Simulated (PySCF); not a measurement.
# C₆ coefficients of unlike pairs at PBE0

Calculated with PySCF 2.14 from the dipole response of each species, C₆(A,B) = (3/π) ∫ α_A(iu) α_B(iu) du, in atomic units, from isotropic polarisabilities. For ions this is the dispersion term alone; charge-induced terms of lower order in 1/R come first.

| species | configuration | basis | relativity | α (bohr³) | C₆ (like pair) |
| --- | --- | --- | --- | --- | --- |
| Sb³⁺ | [Kr] 4d10 5s2 (1S) | aug-cc-pwCVTZ-DK3 (10s9p7d4f1g) | spin-free X2C | 10.74 | 51.59 |
| Ge³⁺ | [Ar] 3d10 4s1 (2S) | aug-cc-pVTZ-PP with ECP10MDF (6s5p4d2f) | core potential | 6.150 | 13.20 |
| Al⁺ | [Ne] 3s2 (1S) | dyall-av2z (13s9p2d) | none | 24.65 | 125.1 |
| Rn⁺ | [Xe] 4f14 5d10 6s2 6p5 (2P) | aug-cc-pVQZ-PP with one added diffuse shell each of s, p, d, f, g type with ECP60MDF (8s8p6d4f3g) | core potential | 22.08 | 222.5 |

Problem. Estimate C₆ for Al⁺ with Ge³⁺.

Solution. The integral gives 38.96. The combination rule 2 C_A C_B / (C_A α_B/α_A + C_B α_A/α_B) gives 39.26 and the geometric mean 40.64.

No spin-orbit coupling is included.

The other pairs:

```
      pair     C₆
 Rn⁺, Ge³⁺  53.80
  Rn⁺, Al⁺  153.3
Ge³⁺, Sb³⁺  25.74
 Al⁺, Sb³⁺  72.91
 Rn⁺, Sb³⁺  106.7
```
